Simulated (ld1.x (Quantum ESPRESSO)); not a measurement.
## Pr: TM pseudisation with PBE, scalar-relativistic reference atom.

The input file (ld1.x (Quantum ESPRESSO) 7.5):

```
&input
   title='Pr', zed=59., rel=1, dft='PBE', iswitch=3,
   config='[Xe] 4f2 5d1 6s2 6p0',
   nld=4, rlderiv=2.90, eminld=-5.0, emaxld=5.0, deld=0.02
 /
 &inputp
   pseudotype=2, tm=.true., lloc=0,
   nlcc=.true., new_core_ps=.true., rcore=0.60,
   file_pseudopw='Pr.UPF', file_wfcaegen='ae.wfc', file_wfcncgen='nc.wfc', file_beta='beta', file_chi='chi'
 /
4
5P  2  1   6.00   0.00  2.65  2.65  0.0
5D  3  2   1.00   0.00  2.20  2.20  0.0
4F  4  3   2.00   0.00  0.85  0.85  0.0
5S  1  0   2.00   0.00  1.75  1.75  0.0
 &test
   configts(1)='4f2 5s2 5p6 5d1 6s2 6p0'
 /
```

Command:

```bash
ld1.x < Pr.in > Pr.out
```

The program printed (shortened: banner, matrices, multipoles, cross overlaps and the repeated all-electron block are left out):

```
Program LD1 v.7.5
     --------------------------- All-electron run ----------------------------

     Pr
     scalar relativistic calculation

     atomic number is 59.00
     dft =PBE   lsd =0 sic =0 latt =0  beta=0.20 tr2=1.0E-14
     Exchange-correlation= PBE
                           (   1   4   3   4   0   0   0)
     mesh =1255 r(mesh) =  99.23220 a.u. xmin = -7.00 dx = 0.01250
     1 Ry =  13.60569312 eV, c = 137.03599908

     n l     nl                  e(Ry)          e(Ha)          e(eV)
     1 0     1S 1( 2.00)     -3073.9683     -1536.9842    -41823.4695
     2 0     2S 1( 2.00)      -494.9273      -247.4636     -6733.8284
     2 1     2P 1( 6.00)      -442.8682      -221.4341     -6025.5284
     3 0     3S 1( 2.00)      -107.2161       -53.6080     -1458.7493
     3 1     3P 1( 6.00)       -90.7309       -45.3654     -1234.4562
     4 0     4S 1( 2.00)       -21.7085       -10.8542      -295.3588
     4 1     4P 1( 6.00)       -16.3116        -8.1558      -221.9301
     3 2     3D 1(10.00)       -67.5931       -33.7966      -919.6515
     5 0     5S 1( 2.00)        -3.0993        -1.5496       -42.1678
     5 1     5P 1( 6.00)        -1.7619        -0.8810       -23.9724
     4 2     4D 1(10.00)        -8.5902        -4.2951      -116.8757
     4 3     4F 1( 2.00)        -0.4568        -0.2284        -6.2157
     5 2     5D 1( 1.00)        -0.2205        -0.1102        -2.9999
     6 0     6S 1( 2.00)        -0.2798        -0.1399        -3.8070
     6 1     6P 1( 0.00)        -0.0988        -0.0494        -1.3448

     final scf error:  9.4E-15 reached in  36 iterations

     Etot =  -18474.584738 Ry,   -9237.292369 Ha, -251359.530519 eV

     Ekin =   19622.749488 Ry,    9811.374744 Ha,  266981.107767 eV
     Encl =  -44797.600851 Ry,  -22398.800426 Ha, -609502.409832 eV
     Eh   =    7131.139423 Ry,    3565.569712 Ha,   97024.094613 eV
     Exc  =    -430.872798 Ry,    -215.436399 Ha,   -5862.323068 eV

     normalization and overlap integrals

     s(1S/1S) =  1.000000  <r> =   0.0241  <r2> =    0.0008  r(max) =   0.0153
     s(2S/2S) =  1.000000  <r> =   0.1031  <r2> =    0.0125  r(max) =   0.0872
     s(2P/2P) =  1.000000  <r> =   0.0906  <r2> =    0.0100  r(max) =   0.0705
     s(3S/3S) =  1.000000  <r> =   0.2724  <r2> =    0.0847  r(max) =   0.2491
     s(3P/3P) =  1.000000  <r> =   0.2705  <r2> =    0.0848  r(max) =   0.2429
     s(4S/4S) =  1.000000  <r> =   0.6214  <r2> =    0.4355  r(max) =   0.5755
     s(4P/4P) =  1.000000  <r> =   0.6577  <r2> =    0.4916  r(max) =   0.6050
     s(3D/3D) =  1.000000  <r> =   0.2475  <r2> =    0.0722  r(max) =   0.2014
     s(5S/5S) =  1.000000  <r> =   1.4815  <r2> =    2.4656  r(max) =   1.3297
     s(5P/5P) =  1.000000  <r> =   1.7199  <r2> =    3.3545  r(max) =   1.5068
     s(4D/4D) =  1.000000  <r> =   0.7229  <r2> =    0.6059  r(max) =   0.6360
     s(4F/4F) =  1.000000  <r> =   1.0472  <r2> =    1.4535  r(max) =   0.6770
     s(5D/5D) =  1.000000  <r> =   2.9168  <r2> =   10.3432  r(max) =   2.1116
     s(6S/6S) =  1.000000  <r> =   4.2800  <r2> =   20.7596  r(max) =   3.6600
     s(6P/6P) =  1.000000  <r> =   5.8665  <r2> =   39.5282  r(max) =   4.8185

     ------------------------ End of All-electron run ------------------------

     --------------------- Generating NC pseudopotential ---------------------

      Generating local pot.: lloc=0, matching radius rcloc =   1.7500

      Computing core charge for nlcc:

       r > 0.60 : true rho core
      Core charge pseudized with two Bessel functions
      Integrated core pseudo-charge :  23.25

      Wfc   5P  rcut= 2.644  Using Troullier-Martins method

      Wfc   5D  rcut= 2.220  Using Troullier-Martins method

      Wfc   4F  rcut= 0.859  Using Troullier-Martins method

     ------------------- End of pseudopotential generation -------------------

     Computing logarithmic derivative in   2.90442
     Computing logarithmic derivative in   2.90442
     Computing the partial wave expansion
       no projector for channel:   0
     R is outside the sphere for l=    1 j= 0.00
     R is outside the sphere for l=    2 j= 0.00
     R is outside the sphere for l=    3 j= 0.00

     ---------------------- Testing the pseudopotential ----------------------

     Pr
     scalar relativistic calculation

     atomic number is 59.00   valence charge is 13.00
     dft =PBE   lsd =0 sic =0 latt =0  beta=0.20 tr2=1.0E-14
     mesh =1255 r(mesh) =  99.23220 xmin = -7.00 dx = 0.01250

     n l     nl             e AE (Ry)        e PS (Ry)    De AE-PS (Ry)
     4 3     4F   1( 2.00)       -0.45685       -0.45644       -0.00040
     1 0     5S   1( 2.00)       -3.09928       -3.09929        0.00001
     2 1     5P   1( 6.00)       -1.76194       -1.76194        0.00000
     3 2     5D   1( 1.00)       -0.22049       -0.22049       -0.00000
     2 0     6S   1( 2.00)       -0.27981       -0.28680        0.00699  !
     3 1     6P   1( 0.00)       -0.09884       -0.10076        0.00193

     eps = 6.1E-15  iter = 15

     Etot =  -18474.584738 Ry,   -9237.292369 Ha, -251359.530519 eV
     Etotps =  -156.723875 Ry,     -78.361937 Ha,   -2132.336948 eV

     Ekin =      69.006709 Ry,      34.503354 Ha,     938.884099 eV
     Encl =    -178.524767 Ry,     -89.262383 Ha,   -2428.953189 eV
     Ehrt =      79.353536 Ry,      39.676768 Ha,    1079.659860 eV
     Ecxc =     -77.989677 Ry,     -38.994839 Ha,   -1061.103616 eV
     (Ecc =     -61.134862 Ry,     -30.567431 Ha,    -831.782165 eV)
     Epseu=     -48.569676 Ry,     -24.284838 Ha,    -660.824103 eV

     ---------------------- End of pseudopotential test ----------------------
```

ld1.x takes every shell without a wave as core, so the model core holds the 6s electrons as well and exchange and correlation see them twice. This cancels in the reference configuration, but the file is broken for other ones, and its errors say nothing about a proper core correction.

Generation and configuration tests took about 2.2 s on one core of a shared server CPU.
